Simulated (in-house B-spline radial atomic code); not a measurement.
Response of At5+ as one setting changes: the share of exact exchange in a PBE hybrid. A dash marks a strongly mixed or unbound state. Computed with a B-spline radial code for spherical atoms: linear response of the closed shell [Xe] 4f14 5d10 6s2 with the functional's adiabatic kernel; scalar-relativistic (spin-free one-electron X2C), finite nucleus, no spin-orbit coupling, no double excitations, S, P, D and F terms only; shells from n = 4 respond. Only terms of natural parity with L up to 3 were computed.

Spin-orbit coupling is strong here, so these LS terms don't match observed levels.

```csv
share of exact exchange in a PBE hybrid,lowest 1P (eV),"lowest 3P, Tamm-Dancoff (eV)",minus highest occupied level (eV),α (bohr³)
0,6s → 6p 18.669,6s → 6p 15.373,68.78,5.755
0.1,6s → 6p 18.546,6s → 6p 15.215,69.24,5.816
0.2,6s → 6p 18.420,6s → 6p 15.056,69.69,5.88
0.3,6s → 6p 18.293,6s → 6p 14.896,70.15,5.947
0.4,?,?,?,?
0.5,6s → 6p 18.030,6s → 6p 14.576,71.05,6.087
0.6,6s → 6p 17.896,6s → 6p 14.415,71.49,6.162
0.7,6s → 6p 17.759,6s → 6p 14.254,71.94,6.239
0.8,6s → 6p 17.619,6s → 6p 14.092,72.39,6.319
0.9,?,?,?,?
1,6s → 6p 17.333,6s → 6p 13.767,73.27,6.49
```

**Question.** What belongs in the row for 0.9?

**Answer.** lowest 1P (eV): 6s → 6p 17.477; lowest 3P, Tamm-Dancoff (eV): 6s → 6p 13.930; minus highest occupied level (eV): 72.83; α (bohr³): 6.403.

**Question.** What belongs in the row for 0.4?

**Answer.** lowest 1P (eV): 6s → 6p 18.163; lowest 3P, Tamm-Dancoff (eV): 6s → 6p 14.736; minus highest occupied level (eV): 70.60; α (bohr³): 6.016.

Run times: 11 timed runs behind this took 2.3 to 3.4 s of wall time each (median 3.3 s), on one thread of Intel Xeon Platinum 8375C (Ice Lake). The hosts were shared, so the times are rough.
